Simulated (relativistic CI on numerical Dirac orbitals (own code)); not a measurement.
Method of calculation: Dirac-Coulomb-Breit CI, KLI orbitals optimised for each configuration, model QED (radiative potential, 1s self-energy scaled to tabulated hydrogen-like ionisation energies up to Z = 110 and extrapolated), unscaled Slater integrals (own radial code, finite nucleus).

Configurations in the expansion (outside the closed core [Ar] 3d10): 4s2 4p6 4d10 4f2, 4s2 4p6 4d9 4f3, 4s2 4p6 4d10 4f 5s, 4s2 4p5 4d10 4f3, 4s2 4p6 4d10 5s2, 4s2 4p6 4d10 4f 5p, 4s2 4p6 4d9 4f2 5s, 4s 4p6 4d10 4f3, 4s2 4p6 4d10 5s 5p, 4s2 4p6 4d10 4f 5d, 4s2 4p6 4d9 4f2 5p, 4s2 4p6 4d10 4f 5f, 4s2 4p6 4d10 4f 5g, 4s2 4p6 4d10 5p 5d, 4s2 4p5 4d10 4f2 5s, 4s2 4p6 4d10 4f 6s, 4s2 4p6 4d10 4f 6p, 4s2 4p6 4d10 4f 6d, 4s2 4p6 4d10 4f 6g, 4s 4p6 4d10 4f 5s2, 4s2 4p6 4d10 4f 7s, 4s2 4p6 4d10 5s 5d, 4s2 4p6 4d9 5s2 5d, 4s2 4p6 4d10 5p2, 4s2 4p6 4d9 5s 5p2, 4s2 4p6 4d10 5d2, 4s2 4p6 4d9 5s 5d2. Double excitations out of closed p, d and f shells are left out; levels of such configurations are missing from the list, as are those of other unlisted configurations, and high levels can miss mixing partners.

At this charge energies of transitions that change n are usually good to better than 1 %, and those within a shell (Δn = 0) to a few per cent.

Outline of the computed level scheme of Fl LXVII. Lowest level of each configuration: 4s2 4p6 4d10 4f2 3H_4 at 0.000 eV; 4s2 4p6 4d9 4f3 3G°_4 at 403.587 eV.

Some strong electric-dipole decays among the lowest 45 levels: 4s2 4p6 4d9 4f3 5I°_6 → 4s2 4p6 4d10 4f2 3H_5 (1.5e+10 s⁻¹); 4s2 4p6 4d9 4f3 5G°_3 → 4s2 4p6 4d10 4f2 3F_3 (1.5e+10 s⁻¹); 4s2 4p6 4d9 4f3 3H°_4 → 4s2 4p6 4d10 4f2 3H_5 (1.3e+10 s⁻¹); 4s2 4p6 4d9 4f3 3F°_3 → 4s2 4p6 4d10 4f2 3F_2 (1.2e+10 s⁻¹); 4s2 4p6 4d9 4f3 3D°_2 → 4s2 4p6 4d10 4f2 3F_2 (1.0e+10 s⁻¹); 4s2 4p6 4d9 4f3 3H°_5 → 4s2 4p6 4d10 4f2 3H_4 (9.8e+09 s⁻¹); 4s2 4p6 4d9 4f3 5H°_3 → 4s2 4p6 4d10 4f2 3H_4 (9.0e+09 s⁻¹); 4s2 4p6 4d9 4f3 3F°_3 → 4s2 4p6 4d10 4f2 1G_4 (7.6e+09 s⁻¹).

LS names give the leading component of a level, which can be under half, so a name can repeat, a term be missing and a line seem to break the LS rules.

Cost: the calculation behind this took 3.2 s (wall time) on one thread of AMD EPYC 7R43 (Zen 3). The host was shared, so the time is rough.
